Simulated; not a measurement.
Consider the substitution at a C–S bond: `N=CSCO` + `OB[SiH3]` → `OCOB[SiH3]` + `N=CS`.

Program: an electronic-structure code. Geometries: PBE0-D4/def2-TZVP. ΔE: electronic, gas phase. CCSD(T)/CBS is the MP2 limit (def2-TZVPP, def2-QZVPP) plus CCSD(T) − MP2 in def2-TZVPP, frozen cores. This one scheme is used for every species. DFT in def2-TZVPP. One conformer a species, not always the lowest.

`N=CSCO`:

Cartesian coordinates in Å:
```
N 1.020 -1.601 0.384
C 0.326 -1.480 -0.658
S -0.712 -0.153 -1.195
C -0.727 0.900 0.273
O 0.495 1.501 0.586
H 1.000 -0.771 0.976
H 0.314 -2.288 -1.393
H -1.522 1.629 0.081
H -1.012 0.294 1.135
H 0.818 1.968 -0.190
```

`OB[SiH3]`:

Cartesian coordinates in Å:
```
O -1.274 -1.068 -0.773
B -0.842 0.059 -0.167
Si 1.109 0.224 0.356
H -2.212 -1.058 -0.985
H -1.629 0.947 0.052
H 1.216 0.455 1.825
H 1.708 1.414 -0.316
H 1.924 -0.972 0.007
```

`OCOB[SiH3]`:

Cartesian coordinates in Å:
```
O 1.627 0.687 -0.397
C 1.447 -0.287 0.569
O 0.349 0.003 1.421
B -0.908 0.093 0.934
Si -1.440 -0.161 -1.013
H 1.915 1.501 0.029
H 1.269 -1.223 0.036
H 2.313 -0.387 1.229
H -1.736 0.379 1.755
H -0.500 -0.987 -1.821
H -1.548 1.180 -1.655
H -2.787 -0.797 -1.088
```

`N=CS`:

Z-matrix (Å, degrees):
```
C
S 1 1.747
N 1 1.261 2 123.4
H 1 1.096 2 111.0 3 180.0
H 2 1.345 1 94.8 3 0.0
H 3 1.018 1 110.8 2 180.0
```

```
             level  ΔE (eV)
              PBE0     0.25
SCS-MP2/def2-TZVPP     0.22
```

**Question.** What does CCSD(T)/CBS give? (Estimate.)

**Answer.** The program gave: +0.25 eV. The listed levels differ from it by 0.00, -0.03 eV.

Largest T1 diagnostic among the species: 0.014.

In def2-TZVPP, CCSD(T) changes the Hartree–Fock value by +0.13 eV (the triples alone add +0.03 eV) and MP2 changes it by +0.20 eV. From PBE to PBE0 (25 % exact exchange), in def2-TZVPP and without D4, ΔE moves by −0.04 eV.

CCSD(T)/CBS has its own doubt, a few kJ/mol and more with outer-core shells, so smaller differences from it don't rank the levels.

Wall-clock times of runs on species here (6 to 12 atoms): PBE0-D4/def2-TZVPP single point (4 runs), 1.2 to 2.7 s each; MP2/def2-QZVPP single point (3 runs), 11 to 22 s each; PBE0-D4/def2-TZVP relaxation (4 runs), 12 to 44 s each; PBE0-D4/def2-TZVP vibrational analysis (3 runs), 57 s to 2.2 min each. They ran on 2 to 4 threads of various AMD EPYC and Arm Neoverse processors (where recorded). Some hosts were shared, so the times are rough. The program was a development build.
